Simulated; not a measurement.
```yaml
crystal:
  periodic: [false, false, false]
  atoms:
    - {symbol: Be, position_ang: [0.474378, 0.223636, 0.997118]}
    - {symbol: C, position_ang: [0.820293, 0.826086, 2.645870]}
    - {symbol: H, position_ang: [-0.793853, -0.573846, 0.364440]}
    - {symbol: Be, position_ang: [-0.337582, -0.243892, -0.832287]}
    - {symbol: C, position_ang: [-0.863865, -0.590208, -2.589058]}
    - {symbol: H, position_ang: [0.938785, 0.624645, -0.527708]}
    - {symbol: H, position_ang: [2.019991, 0.939385, 2.500603]}
    - {symbol: H, position_ang: [1.069959, -0.223821, 3.226311]}
    - {symbol: H, position_ang: [0.103694, 1.285946, 2.963101]}
    - {symbol: H, position_ang: [-0.281177, -1.593590, -2.814695]}
    - {symbol: H, position_ang: [-0.570984, 0.039662, -3.358364]}
    - {symbol: H, position_ang: [-1.837706, -0.715649, -2.542191]}
basis:
  gaussian: {orbitals: def2-mTZVP, final_grid: {core_spheres: 20, valence_spheres: 16, degree: 47}}
total_charge: 1
magnetization: {spin_polarized: true, initial_magnetization: 1}
hamiltonian: {xc: {name: rPW86-PBE}, dispersion: d3bj}
scf: {lower_state_search: off}
relax: {f_tol: 0.0001, max_steps: 3}
output: {forces: true}
```

```sh
$ dft run in.yaml --threads 2 --pin off --events-out ev --progress --plain --max-ram 4352MiB
```

Shortened log:

```
Functional definition: rPW86-PBE
964 factors; their error is unknown
mean field evaluation 1: about -2967.2158 eV, gradient 8.6e1 eV
mean field evaluation 2: about -2789.6914 eV, gradient 1.5e2 eV
mean field evaluation 4: about -2997.9852 eV, gradient 2.6e1 eV
mean field evaluation 8: about -3002.6884 eV, gradient 1.0e1 eV
mean field evaluation 16: about -3004.0095 eV, gradient 1.8e-2 eV
mean field -3003.95261888 eV, -110.3932225916 hartree, gradient 8.8e-7 eV, S^2 0.752877; 0 other end points of the search recorded, 0 dependent functions left out
reference -3003.95276854 eV, -110.3932280916 hartree; 14, 13 occupied and 70, 71 virtual orbitals, 964 factors
relax step   1: F+E_penalty+E_count = -3004.13625083 eV  Δ(F+E_penalty+E_count) = +0.000e0 eV  max|allowed force component| = 1.208e1 eV/Å  Δτ_max = 0.0000 Å  (42 SCF iters, accepted)
964 factors; their error is unknown
mean field -3006.09817795 eV, -110.4720704332 hartree, gradient 2.2e-6 eV, S^2 0.752841; 0 other end points of the search recorded, 0 dependent functions left out
reference -3006.09833008 eV, -110.4720760237 hartree; 14, 13 occupied and 70, 71 virtual orbitals, 964 factors
relax step   2: F+E_penalty+E_count = -3006.28350195 eV  Δ(F+E_penalty+E_count) = -2.147e0 eV  max|allowed force component| = 3.051e0 eV/Å  Δτ_max = 0.1988 Å  (27 SCF iters, accepted)
964 factors; their error is unknown
mean field evaluation 32: about -3006.4652 eV, gradient 3.6e-1 eV
mean field -3006.46689081 eV, -110.4856203809 hartree, gradient 8.4e-7 eV, S^2 0.752614; 0 other end points of the search recorded, 0 dependent functions left out
reference -3006.46704450 eV, -110.4856260289 hartree; 14, 13 occupied and 70, 71 virtual orbitals, 964 factors
relax step   3: F+E_penalty+E_count = -3006.65382928 eV  Δ(F+E_penalty+E_count) = -3.703e-1 eV  max|allowed force component| = 4.976e-1 eV/Å  Δτ_max = 0.1350 Å  (25 SCF iters, accepted)
Error: geometry relaxation did not converge after 3 steps: max|allowed force component| = 4.98e-1 eV/Å (threshold 1.0e-4). Raise `relax.max_steps` over both its present limit and 3, loosen `relax.f_tol`, or start from a geometry closer to equilibrium. Where this run's directory can be resumed (`checkpoint.write`), a resume goes on for up to `relax.max_steps` more
```

In this input the relaxation is allowed too few steps for its threshold. The SCF steps converged, but the relaxation ran out of steps.

Timing: a run of the calculation behind this (12 atoms in its input) lasted 10 s of wall time on 2 threads of Arm Neoverse V1. The host was shared with other jobs. The program was a development build.
